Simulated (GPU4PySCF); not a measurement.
C₁₃H₁₀N₂. Atoms are numbered in the order given.

```xyz
25

C      4.0026    -0.3608    -0.6823
C      3.0150    -1.2603    -1.0699
C      1.7064    -1.0990    -0.6354
C      1.3807    -0.0173     0.1817
N      0.0563     0.1514     0.6398
C     -0.3239     0.4591     1.9315
N     -1.6129     0.5361     2.1019
C     -2.1495     0.2742     0.8533
C     -3.4822     0.2486     0.4468
C     -3.7493    -0.0182    -0.8870
C     -2.7156    -0.2459    -1.8081
C     -1.3811    -0.2267    -1.4257
C     -1.1217     0.0239    -0.0829
C      2.3644     0.8924     0.5667
C      3.6736     0.7104     0.1408
H      5.0235    -0.4941    -1.0207
H      3.2659    -2.1032    -1.7041
H      0.9397    -1.8157    -0.9047
H      0.4223     0.5832     2.7041
H     -4.2742     0.4398     1.1614
H     -4.7767    -0.0452    -1.2319
H     -2.9637    -0.4386    -2.8458
H     -0.5882    -0.3878    -2.1462
H      2.0946     1.7452     1.1792
H      4.4360     1.4199     0.4419
```
Charge 0, spin multiplicity 1.

The structure is a stationary point at r2SCAN-D4/def2-TZVP. The values are those of a single conformer.

Method: B3LYP/def2-TZVPD run with GPU4PySCF.

Mulliken values depend strongly on the basis, most of all with diffuse functions as here. ESP charges are fitted to the potential on shells at 1.4 to 2.0 van der Waals radii. Atomic charges (e):

| atom | meta-Löwdin | MBIS | RESP (one stage) | Mulliken | IAO | ESP fit |
|---|---|---|---|---|---|---|
| C1 | -0.12 | -0.15 | -0.09 | -0.36 | -0.15 | -0.12 |
| C2 | -0.11 | -0.09 | -0.14 | -0.54 | -0.14 | -0.10 |
| C3 | -0.13 | -0.23 | -0.05 | -0.25 | -0.16 | -0.18 |
| C4 | 0.09 | 0.25 | 0.02 | 0.21 | 0.10 | 0.28 |
| N5 | -0.06 | -0.19 | -0.04 | 0.17 | -0.10 | -0.33 |
| C6 | 0.07 | 0.23 | 0.22 | -0.09 | 0.07 | 0.37 |
| N7 | -0.31 | -0.52 | -0.61 | -0.61 | -0.34 | -0.69 |
| C8 | 0.07 | 0.25 | 0.41 | 0.29 | 0.09 | 0.50 |
| C9 | -0.12 | -0.21 | -0.23 | -0.63 | -0.15 | -0.34 |
| C10 | -0.13 | -0.15 | -0.15 | -0.19 | -0.16 | -0.12 |
| C11 | -0.12 | -0.12 | -0.18 | -0.60 | -0.15 | -0.18 |
| C12 | -0.15 | -0.25 | -0.17 | -0.29 | -0.18 | -0.24 |
| C13 | 0.04 | 0.13 | 0.05 | 0.24 | 0.05 | 0.16 |
| C14 | -0.14 | -0.24 | -0.07 | -0.35 | -0.17 | -0.18 |
| C15 | -0.10 | -0.09 | -0.15 | -0.50 | -0.14 | -0.13 |
| H16 | 0.12 | 0.14 | 0.11 | 0.31 | 0.15 | 0.12 |
| H17 | 0.12 | 0.13 | 0.12 | 0.30 | 0.15 | 0.12 |
| H18 | 0.13 | 0.16 | 0.09 | 0.44 | 0.16 | 0.13 |
| H19 | 0.13 | 0.11 | 0.10 | 0.36 | 0.17 | 0.07 |
| H20 | 0.13 | 0.15 | 0.15 | 0.36 | 0.16 | 0.18 |
| H21 | 0.12 | 0.13 | 0.13 | 0.31 | 0.15 | 0.13 |
| H22 | 0.12 | 0.13 | 0.13 | 0.30 | 0.15 | 0.13 |
| H23 | 0.12 | 0.15 | 0.13 | 0.44 | 0.15 | 0.15 |
| H24 | 0.12 | 0.15 | 0.10 | 0.40 | 0.16 | 0.13 |
| H25 | 0.12 | 0.13 | 0.12 | 0.30 | 0.15 | 0.13 |
